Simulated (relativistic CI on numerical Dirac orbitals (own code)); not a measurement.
Electric-dipole lines of Ts XCIII

These numbers are calculated, not measured: Dirac-Coulomb-Breit CI, KLI orbitals optimised for each configuration, model QED, unscaled Slater integrals (own radial code, finite nucleus).

Configurations in the expansion (outside the closed core [Ne]): 3s2 3p6 3d7, 3s2 3p5 3d8, 3s2 3p4 3d9, 3s 3p6 3d8, 3p6 3d9, 3s2 3p6 3d6 4s, 3s 3p5 3d9, 3s2 3p6 3d6 4p, 3s2 3p6 3d6 4d, 3s2 3p4 3d8 4s, 3s2 3p5 3d7 4s, 3s2 3p6 3d5 4s2, 3s2 3p6 3d6 4f, 3s2 3p4 3d8 4p, 3s2 3p6 3d5 4s 4p, 3s2 3p5 3d7 4p, 3s2 3p4 3d8 4d, 3s2 3p6 3d5 4s 4d, 3s2 3p6 3d6 5s, 3s2 3p6 3d5 4p2, 3s2 3p5 3d6 4s2, 3s2 3p5 3d7 4d, 3s 3p5 3d8 4s, 3s2 3p6 3d6 5p, 3s2 3p5 3d7 4f, 3s2 3p6 3d6 5d, 3s 3p6 3d7 4s, 3s2 3p6 3d6 5f, 3s 3p5 3d8 4d, 3s 3p6 3d7 4p, 3s2 3p5 3d7 5s, 3p6 3d8 4s, 3p6 3d8 4p, 3p6 3d7 4s2. Levels of other configurations are missing.

```
λ vac (Å)                      Lower                          Upper   A (s⁻¹)  log gf  S velocity/length
   2.1660     3s2 3p6 3d7 4F_9/2 [1]   3s2 3p5 3d7 4s 2F°_7/2 [172]  1.77e+14    0.00               0.98
   2.1691     3s2 3p6 3d7 4F_9/2 [1]   3s2 3p5 3d7 4s 4F°_9/2 [170]  1.49e+14    0.02               0.98
   2.1811    3s2 3p6 3d7 2H_11/2 [7]  3s2 3p5 3d7 4s 2H°_11/2 [306]  1.82e+14    0.19               0.98
   2.1895     3s2 3p6 3d7 4F_9/2 [1]   3s2 3p5 3d7 4s 2G°_9/2 [156]  1.79e+14    0.11               0.98
   2.1909    3s2 3p6 3d7 2H_11/2 [7]  3s2 3p5 3d7 4s 2I°_13/2 [284]  2.36e+14    0.38               0.98
   2.1927     3s2 3p6 3d7 2D_5/2 [3]   3s2 3p5 3d7 4s 2F°_7/2 [166]  2.26e+14    0.11               0.98
   2.1936     3s2 3p6 3d7 4F_9/2 [1]  3s2 3p5 3d7 4s 4G°_11/2 [147]  1.55e+14    0.13               0.98
   2.1945     3s2 3p6 3d7 4F_9/2 [5]  3s2 3p5 3d7 4s 4G°_11/2 [265]  2.07e+14    0.25               0.98
   2.1964     3s2 3p6 3d7 4F_9/2 [1]  3s2 3p5 3d7 4s 4G°_11/2 [146]  1.61e+14    0.15               0.98
   2.3658     3s2 3p6 3d7 4F_9/2 [1]  3s2 3p6 3d6 4p 2H°_11/2 [107]  1.13e+14    0.06               0.99
   2.3662     3s2 3p6 3d7 4F_9/2 [1]   3s2 3p6 3d6 4p 4F°_9/2 [106]  1.04e+14   -0.06               0.99
   2.8560    3s2 3p6 3d7 2H_9/2 [15]      3s2 3p5 3d8 2F°_7/2 [132]  2.57e+14    0.40               1.00
   2.8712     3s2 3p6 3d7 4F_9/2 [5]       3s2 3p5 3d8 2G°_9/2 [71]  1.18e+14    0.16               1.00
   2.8777  3s2 3p5 3d8 2H°_11/2 [31]       3s2 3p4 3d9 2G_9/2 [253]  3.64e+14    0.65               0.92
   2.8798    3s2 3p6 3d7 2H_11/2 [7]       3s2 3p5 3d8 2G°_9/2 [71]  2.62e+14    0.51               1.00
   3.0120  3s2 3p5 3d8 4G°_11/2 [18]        3s 3p6 3d8 4F_9/2 [121]  2.81e+14    0.58               0.92
   9.4237     3s2 3p6 3d7 4F_9/2 [1]       3s2 3p5 3d8 2F°_7/2 [24]  1.76e+13    0.27               0.98
   9.5195     3s2 3p6 3d7 4F_9/2 [5]       3s2 3p5 3d8 2G°_7/2 [38]  1.41e+13    0.18               0.98
   9.5740    3s2 3p6 3d7 2H_11/2 [7]       3s2 3p5 3d8 2G°_9/2 [39]  1.45e+13    0.30               0.97
   9.7916     3s2 3p6 3d7 4F_9/2 [1]       3s2 3p5 3d8 4F°_9/2 [22]  9.03e+12    0.11               0.99
```

Terms are leading LS components. Brackets give the number of a level in order of energy, since labels repeat. The list gives strong lines, with weight on those to low levels, among the lowest 400 of 9845 levels, so that lines to higher ones, which can be the strongest, are missing. Levels whose partners in the same complex of configurations lie outside the list can be far off, and so can their lines. Rates are taken at the computed energies, electric ones in the length gauge. A velocity-to-length ratio far from 1 marks an uncertain rate.

At this charge energies of transitions that change n are usually good to better than 1 %, and those within a shell (Δn = 0) to a few per cent.

LS names give the leading component of a level, which can be under half, so a name can repeat, a term be missing and a line seem to break the LS rules.

The run behind this took 7.4 s of wall time on one thread (processor not recorded).
